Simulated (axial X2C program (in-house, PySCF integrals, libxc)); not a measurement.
## Testing model relations on MoAt

A bond curve at the PBE0 level, two-component, was computed with an in-house all-electron X2C program for linear molecules (integrals from PySCF) (basis At dyall-v2z [10s12p9d5f], Mo dyall-v2z [9s10p7d2f] (cores contracted in-house)) for the state Ω = 5/2 (⟨Sz⟩ = 2.52, ⟨Lz⟩ = -0.02 at PBE0). Its fit gives Re = 2.7692 Å, ωe = 170.4 cm⁻¹, ωexe = 0.439 cm⁻¹ and αe = 1.055e-04 cm⁻¹; the masses are 209.9871 and 97.9054 u. Two-component means X2C with spin–orbit coupling and atomic mean-field Coulomb and Gaunt terms.

Find the reduced mass, Be and the force constant.

From the PBE0 values: μ = 66.7729 u. Be = 16.8576/(μ Re²) = 0.03292 cm⁻¹. k = 5.8918×10⁻⁷ μ ωe² = 1.14 mdyn/Å.

The dipole moment p changes by 2.94 D/Å at Re. What harmonic infrared intensity follows?

I = 42.256 × (dp/dR)²/μ = 5.5 km/mol.

Where do the fundamental and the first overtone lie?

ν(1←0) = ωe − 2ωexe = 169.5 cm⁻¹; ν(2←0) = 2ωe − 6ωexe = 338.2 cm⁻¹.

Estimate the centrifugal constant by the Kratzer relation.

D = 4Be³/ωe² = 4.92e-09 cm⁻¹.

Estimate De from a Morse curve and compare with the computed well depth of 1.797 eV to At + Mo.

De(Morse) = ωe²/(4ωexe) = 2.050 eV against 1.797 eV computed, a ratio of 1.14. For De the Morse form works well here.

Occupations by symmetry block were frozen at the best pattern of an incomplete PBE0 search. Dissociation energies refer to the lowest single-determinant-based atoms at the same level and basis. Density functionals use the spin component along the axis (collinear). Without a current term, density functionals place determinants with orbital angular momentum somewhat too high. With several unpaired electrons one determinant need not be a pure state. This is the top spin component of a Σ state; components of lower Ω are not single determinants and can lie lower.

Timing: the calculation behind this (2 atoms in its input) took 24 s (wall time) on one thread of Arm Neoverse N1. The host was shared, so the time is rough.
